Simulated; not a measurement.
Reactions of CH$_{7}$ClSSi$_{2}$, SMILES `[SiH3]SC[SiH2]Cl`.

Gas-phase electronic energies from the program, PBE0-D4/def2-TZVP geometries. CBS: MP2 limit from def2 TZ/QZ plus the TZ coupled-cluster correction, frozen cores. This one scheme is used for every species, atoms too. No spin–orbit coupling; open shells (•) take unrestricted orbitals. Spin–orbit coupling would lower the free atoms: a little for C, Cl, S, Si. Each species was taken in one conformer, which may not be the lowest.

Order these by ΔE at CCSD(T)/CBS, lowest first. (Estimate.)
A. `[SiH3]SC[SiH2]Cl` → C• + Cl• + 7 H• + S• + 2 Si•
B. `[SiH3]SC[SiH2]Cl` + `C=CN[SiH2]Cl` → `C=CN([SiH2]Cl)[SiH2]Cl` + `CS[SiH3]`
C. `[SiH3]SC[SiH2]Cl` + `BO` → `BOC[SiH2]Cl` + `[SiH3]S`
D. `[SiH3]SC[SiH2]Cl` → `CS[SiH3]` + `[SiH]Cl`
E. `[SiH3]SC[SiH2]Cl` → `[CH2]` (triplet) + `[SiH3]S[SiH2]Cl`
F. `[SiH3]SC[SiH2]Cl` + `NC=O` → `NC(=O)[SiH2]Cl` + `CS[SiH3]`
G. `[SiH3]SC[SiH2]Cl` + `S[SiH2]Cl` → `Cl[SiH2]S[SiH2]Cl` + `CS[SiH3]`

G (-69.3 kJ/mol), B (-61.0 kJ/mol), F (+6.2 kJ/mol), C (+49.2 kJ/mol), D (+194.2 kJ/mol), E (+351.7 kJ/mol), A (+3869.3 kJ/mol).

Largest T1 diagnostic: 0.016, for `NC=O`.

Wall-clock times of runs on species here: PBE0-D4/def2-TZVP vibrational analysis (9 runs), 1.9 s to 1.9 min each. They ran on 2 to 4 threads of various AMD EPYC and Arm Neoverse processors (where recorded), plus one NVIDIA H100 GPU for one of the runs. Some shared hosts and GPUs; development build.
